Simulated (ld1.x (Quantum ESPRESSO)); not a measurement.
tantalum: TM pseudisation with LDA (PZ), fully relativistic reference atom.

The input file (ld1.x (Quantum ESPRESSO) 7.5):

```
&input
   title='Ta', zed=73., rel=2, dft='PZ', iswitch=3,
   config='[Xe] 4f14 5d3 5f-2 6s0 6p0', rel_dist='average',
   nld=7, rlderiv=2.40, eminld=-9.0, emaxld=5.0, deld=0.04
 /
 &inputp
   pseudotype=2, tm=.true., lloc=3,
   nlcc=.false.,
   file_pseudopw='Ta.UPF', file_wfcaegen='ae.wfc', file_wfcncgen='nc.wfc', file_beta='beta', file_chi='chi'
 /
4
5S  1  0   2.00   0.00  1.45  1.45  0.0
5P  2  1   6.00   0.00  2.20  2.20  0.0
5D  3  2   3.00   0.00  2.20  2.20  0.0
5F  4  3  -2.00  -0.20  2.00  2.00  0.0
 &test
   configts(1)='5s2 5p6 5d3 6s0 6p0'
 /
```

Command:

```bash
ld1.x < Ta.in > Ta.out
```

Output (shortened: banner, matrices, multipoles, cross overlaps and the repeated all-electron block are left out):

```
Program LD1 v.7.5
     --------------------------- All-electron run ----------------------------

     Ta
     dirac relativistic calculation

     atomic number is 73.00
     dft =PZ   lsd =0 sic =0 latt =0  beta=0.20 tr2=1.0E-14
     Exchange-correlation= PZ
                           (   1   1   0   0   0   0   0)
     mesh =1273 r(mesh) = 100.43799 a.u. xmin = -7.00 dx = 0.01250
     1 Ry =  13.60569312 eV, c = 137.03599908

     n l j   nl                  e(Ry)          e(Ha)          e(eV)
     Spin orbit split results
     1 0 0.5 1S 1( 2.00)     -4941.9108     -2470.9554    -67238.1218
     2 0 0.5 2S 1( 2.00)      -849.5540      -424.7770    -11558.7712
     2 1 0.5 2P 1( 2.00)      -812.1760      -406.0880    -11050.2168
     2 1 1.5 2P 1( 4.00)      -718.9120      -359.4560     -9781.2966
     3 0 0.5 3S 1( 2.00)      -195.4577       -97.7288     -2659.3370
     3 1 0.5 3P 1( 2.00)      -178.8213       -89.4107     -2432.9881
     3 1 1.5 3P 1( 4.00)      -158.7489       -79.3744     -2159.8885
     4 0 0.5 4S 1( 2.00)       -40.7187       -20.3593      -554.0060
     4 1 0.5 4P 1( 2.00)       -33.8642       -16.9321      -460.7461
     4 1 1.5 4P 1( 4.00)       -29.2251       -14.6126      -397.6281
     3 2 1.5 3D 1( 4.00)      -130.5813       -65.2906     -1776.6486
     3 2 2.5 3D 1( 6.00)      -126.2058       -63.1029     -1717.1177
     5 0 0.5 5S 1( 2.00)        -6.5190        -3.2595       -88.6955
     5 1 0.5 5P 1( 2.00)        -4.5262        -2.2631       -61.5819
     5 1 1.5 5P 1( 4.00)        -3.8753        -1.9377       -52.7265
     4 2 1.5 4D 1( 4.00)       -17.9457        -8.9729      -244.1642
     4 2 2.5 4D 1( 6.00)       -17.0935        -8.5467      -232.5689
     4 3 2.5 4F 1( 6.00)        -3.0622        -1.5311       -41.6635
     4 3 3.5 4F 1( 8.00)        -2.9162        -1.4581       -39.6768
     5 2 1.5 5D 1( 1.20)        -1.4002        -0.7001       -19.0500
     5 2 2.5 5D 1( 1.80)        -1.3483        -0.6742       -18.3451
     6 0 0.5 6S 1( 0.00)        -1.3792        -0.6896       -18.7656
     6 1 0.5 6P 1( 0.00)        -0.9885        -0.4942       -13.4486
     6 1 1.5 6P 1( 0.00)        -0.9117        -0.4559       -12.4045
     Averaged results
     1 0     1S 1( 2.00)     -4941.9108     -2470.9554    -67238.1218
     2 0     2S 1( 2.00)      -849.5540      -424.7770    -11558.7712
     2 1     2P 1( 6.00)      -750.0000      -375.0000    -10204.2700
     3 0     3S 1( 2.00)      -195.4577       -97.7288     -2659.3370
     3 1     3P 1( 6.00)      -165.4397       -82.7198     -2250.9217
     4 0     4S 1( 2.00)       -40.7187       -20.3593      -554.0060
     4 1     4P 1( 6.00)       -30.7715       -15.3857      -418.6674
     3 2     3D 1(10.00)      -127.9560       -63.9780     -1740.9300
     5 0     5S 1( 2.00)        -6.5190        -3.2595       -88.6955
     5 1     5P 1( 6.00)        -4.0923        -2.0461       -55.6783
     4 2     4D 1(10.00)       -17.4344        -8.7172      -237.2070
     4 3     4F 1(14.00)        -2.9788        -1.4894       -40.5283
     5 2     5D 1( 3.00)        -1.3691        -0.6845       -18.6271
     6 0     6S 1( 0.00)        -1.3792        -0.6896       -18.7656
     6 1     6P 1( 0.00)        -0.9373        -0.4686       -12.7525

     final scf error:  8.0E-15 reached in  30 iterations

     Etot =  -31231.543514 Ry,  -15615.771757 Ha, -424926.796810 eV

     Ekin =   35058.498016 Ry,   17529.249008 Ha,  476995.165363 eV
     Encl =  -77837.926543 Ry,  -38918.963271 Ha,-1059038.941870 eV
     Eh   =   12163.127821 Ry,    6081.563910 Ha,  165487.784542 eV
     Exc  =    -615.242808 Ry,    -307.621404 Ha,   -8370.804846 eV

     normalization and overlap integrals

     s(1S/1S) =  1.000000  <r> =   0.0187  <r2> =    0.0005  r(max) =   0.0116
     s(2S/2S) =  1.000000  <r> =   0.0784  <r2> =    0.0073  r(max) =   0.0670
     s(2P/2P) =  1.000000  <r> =   0.0649  <r2> =    0.0052  r(max) =   0.0503
     s(2P/2P) =  1.000000  <r> =   0.0727  <r2> =    0.0064  r(max) =   0.0570
     s(3S/3S) =  1.000000  <r> =   0.2045  <r2> =    0.0479  r(max) =   0.1891
     s(3P/3P) =  1.000000  <r> =   0.1944  <r2> =    0.0440  r(max) =   0.1776
     s(3P/3P) =  1.000000  <r> =   0.2090  <r2> =    0.0507  r(max) =   0.1915
     s(4S/4S) =  1.000000  <r> =   0.4589  <r2> =    0.2381  r(max) =   0.4315
     s(4P/4P) =  1.000000  <r> =   0.4645  <r2> =    0.2460  r(max) =   0.4315
     s(4P/4P) =  1.000000  <r> =   0.4979  <r2> =    0.2823  r(max) =   0.4593
     s(3D/3D) =  1.000000  <r> =   0.1830  <r2> =    0.0393  r(max) =   0.1491
     s(3D/3D) =  1.000000  <r> =   0.1875  <r2> =    0.0412  r(max) =   0.1529
     s(5S/5S) =  1.000000  <r> =   1.1003  <r2> =    1.3622  r(max) =   0.9847
     s(5P/5P) =  1.000000  <r> =   1.2181  <r2> =    1.6838  r(max) =   1.0613
     s(5P/5P) =  1.000000  <r> =   1.3244  <r2> =    1.9915  r(max) =   1.1440
     s(4D/4D) =  1.000000  <r> =   0.5167  <r2> =    0.3099  r(max) =   0.4536
     s(4D/4D) =  1.000000  <r> =   0.5282  <r2> =    0.3237  r(max) =   0.4651
     s(4F/4F) =  1.000000  <r> =   0.6335  <r2> =    0.5104  r(max) =   0.4369
     s(4F/4F) =  1.000000  <r> =   0.6444  <r2> =    0.5294  r(max) =   0.4424
     s(5D/5D) =  1.000000  <r> =   1.9515  <r2> =    4.4755  r(max) =   1.5251
     s(5D/5D) =  1.000000  <r> =   2.0107  <r2> =    4.7489  r(max) =   1.5833
     s(6S/6S) =  1.000000  <r> =   2.8639  <r2> =    9.1762  r(max) =   2.5460
     s(6P/6P) =  1.000000  <r> =   3.4021  <r2> =   12.9827  r(max) =   3.0330
     s(6P/6P) =  1.000000  <r> =   3.6326  <r2> =   14.7869  r(max) =   3.2692

     ------------------------ End of All-electron run ------------------------

     --------------------- Generating NC pseudopotential ---------------------

      Generating local pot.: lloc=3, j= 2.50, matching radius rcloc =   2.0000

      Generating local pot.: lloc=3, j= 3.50, matching radius rcloc =   2.0000

     Fully relativistic calculation: |psi|^2

     Wfc 5S LC norm =  0.99959923 SC norm =  0.00040070 missing  0.00000007

     Wfc 5P LC norm =  0.99967420 SC norm =  0.00032569 missing  0.00000011

     Wfc 5P LC norm =  0.99972229 SC norm =  0.00027710 missing  0.00000061

     Wfc 5D LC norm =  0.99987414 SC norm =  0.00012579 missing  0.00000008

     Wfc 5D LC norm =  0.99988178 SC norm =  0.00011239 missing  0.00000583

      Wfc   5S  rcut= 1.433  Using Troullier-Martins method

      Wfc   5P  rcut= 2.191  Using Troullier-Martins method

      Wfc   5P  rcut= 2.191  Using Troullier-Martins method

      Wfc   5D  rcut= 2.191  Using Troullier-Martins method

      Wfc   5D  rcut= 2.191  Using Troullier-Martins method

     ------------------- End of pseudopotential generation -------------------

     Computing logarithmic derivative in   2.40683
     Computing logarithmic derivative in   2.40683
     Computing the partial wave expansion
     R is outside the sphere for l=    0 j= 0.50
     R is outside the sphere for l=    1 j= 0.50
     R is outside the sphere for l=    1 j= 1.50
     R is outside the sphere for l=    2 j= 1.50
     R is outside the sphere for l=    2 j= 2.50
       no projector for channel:   3
       no projector for channel:   3

     ---------------------- Testing the pseudopotential ----------------------

     Ta
     dirac relativistic calculation

     atomic number is 73.00   valence charge is 13.00
     dft =PZ   lsd =0 sic =0 latt =0  beta=0.20 tr2=1.0E-14
     mesh =1273 r(mesh) = 100.43799 xmin = -7.00 dx = 0.01250

     n l  j  nl             e AE (Ry)       e PS (Ry)    De AE-PS (Ry)
     1 0 0.5 5S   1( 2.00)       -6.51900       -6.51902        0.00002
     2 1 0.5 5P   1( 2.00)       -4.52619       -4.52619       -0.00000
     2 1 1.5 5P   1( 4.00)       -3.87533       -3.87533        0.00000
     3 2 1.5 5D   1( 1.20)       -1.40015       -1.40015       -0.00000
     3 2 2.5 5D   1( 1.80)       -1.34834       -1.34835        0.00001
     2 0 0.5 6S   1( 0.00)       -1.37925       -1.25482       -0.12443  !
     3 1 0.5 6P   1( 0.00)       -0.98845       -0.93434       -0.05412  !
     3 1 1.5 6P   1( 0.00)       -0.91171       -0.87598       -0.03574  !

     eps = 6.0E-16  iter =  9

     Etot =  -31231.543514 Ry,  -15615.771757 Ha, -424926.796810 eV
     Etotps =  -114.889787 Ry,     -57.444893 Ha,   -1563.155178 eV

     Ekin =      34.459781 Ry,      17.229890 Ha,     468.849199 eV
     Encl =    -238.020579 Ry,    -119.010289 Ha,   -3238.434952 eV
     Ehrt =      76.920501 Ry,      38.460250 Ha,    1046.556731 eV
     Ecxc =     -12.005547 Ry,      -6.002773 Ha,    -163.343788 eV
     Epseu=      23.756058 Ry,      11.878029 Ha,     323.217632 eV

     ---------------------- End of pseudopotential test ----------------------
```

Generation and configuration tests took about 1.9 s on one core of a shared server CPU.
